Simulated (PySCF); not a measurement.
CH₆ClFSi₂, SMILES F[Si@H](Cl)C[SiH3]. Atoms are numbered in the order given.

```xyz
11

F      1.7606    -0.6657     0.7625
Si     0.9302    -0.1546    -0.5315
Cl     0.5016     1.8382    -0.2377
C     -0.6372    -1.1261    -0.6575
Si    -1.9345    -0.7760     0.6750
H      1.8270    -0.2681    -1.7067
H     -1.0912    -0.9407    -1.6464
H     -0.3666    -2.1963    -0.6226
H     -2.9877    -1.8349     0.6288
H     -2.5716     0.5506     0.4351
H     -1.2985    -0.7835     2.0252
```

The structure is a stationary point at PBE0-D3(BJ)/def2-SVP. The structure was generated by enumeration; whether it is a known compound was not checked. One conformer was computed; it need not be the lowest.

The numbers are results of PBE/def2-TZVP in PySCF, not measurements.

Atomic charges (e):

| atom | meta-Löwdin | IAO | Mulliken |
|---|---|---|---|
| F1 | -0.48 | -0.51 | -0.28 |
| Si2 | 1.05 | 1.20 | 0.55 |
| Cl3 | -0.28 | -0.30 | -0.21 |
| C4 | -0.71 | -0.88 | -0.39 |
| Si5 | 0.44 | 0.57 | 0.12 |
| H6 | -0.10 | -0.13 | -0.03 |
| H7 | 0.15 | 0.18 | 0.14 |
| H8 | 0.15 | 0.18 | 0.14 |
| H9 | -0.08 | -0.10 | -0.02 |
| H10 | -0.07 | -0.10 | -0.01 |
| H11 | -0.07 | -0.10 | -0.01 |

Computed Mayer and Wiberg (Löwdin basis) orders of the bonds:
```
bond     Mayer  Wiberg
-------  -----  ------
F1–Si2    1.15    1.73
Si2–Cl3   1.18    1.84
Si2–C4    1.02    1.22
C4–Si5    0.97    1.20
Si2–H6    0.92    0.91
C4–H7     0.90    0.82
C4–H8     0.90    0.82
Si5–H9    0.94    0.95
Si5–H10   0.95    0.95
Si5–H11   0.95    0.95
```
